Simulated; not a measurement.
The chromium ion Cr3+, configuration [Ar] 3d1 4d2 (not the ground configuration). All-electron calculation, scalar-relativistic Kohn-Sham, exchange-only r2SCAN, spin-polarised, spherical densities, finite nucleus; open shells are filled with parallel spins first; meta-GGA in the generalised Kohn-Sham scheme; Fermi nuclear charge, rms radius 3.6452 fm. Program: a radial shooting solver on a logarithmic mesh with Libxc functionals.

Unscreened Slater integrals over Kohn-Sham orbitals (eV). They are taken over the spin-up orbitals. Empty in this configuration: 4s.

integral,value
"F0(4d,4d)",7.8682
"F2(4d,4d)",4.1697
"F4(4d,4d)",2.8260
"F0(4d,3d)",10.315
"F2(4d,3d)",2.1863
"F4(4d,3d)",0.99231
"G0(4d,3d)",0.79798
"G2(4d,3d)",0.87383
"G4(4d,3d)",0.65169
"F0(4d,3p)",10.382
"F2(4d,3p)",1.9937
"G1(4d,3p)",0.72489
"G3(4d,3p)",0.60095
"F0(4d,3s)",10.429
"G2(4d,3s)",0.67850
"F0(4d,4s)",8.8992
"G2(4d,4s)",3.7174
"F0(3d,3d)",25.459
"F2(3d,3d)",12.335
"F4(3d,3d)",7.7945
"F0(3d,3p)",26.245
"F2(3d,3p)",12.822
"G1(3d,3p)",15.717
"G3(3d,3p)",9.7313
"F0(3d,3s)",26.751
"G2(3d,3s)",12.151
"F0(3d,4s)",13.403
"G2(3d,4s)",1.4245
"F0(3p,3p)",27.286
"F2(3p,3p)",13.827
"F0(3p,3s)",27.804
"G1(3p,3s)",18.556
"F0(3p,4s)",13.543
"G1(3p,4s)",1.0344
"F0(3s,3s)",28.371
"F0(3s,4s)",13.606
"G0(3s,4s)",0.74982
"F0(4s,4s)",10.762

Derived for the open shells (J is the average intra-shell exchange parameter used in DFT+U). 3d: Racah B = F2/49 - 5 F4/441 = 0.1634 eV, C = 35 F4/441 = 0.6186 eV, C/B = 3.79, F4/F2 = 0.632, J = (F2 + F4)/14 = 1.438 eV. 4d: Racah B = F2/49 - 5 F4/441 = 0.05306 eV, C = 35 F4/441 = 0.2243 eV, C/B = 4.23, F4/F2 = 0.678, J = (F2 + F4)/14 = 0.4997 eV.

The calculation behind this needed 0.11 s of wall time on one thread (processor not recorded).
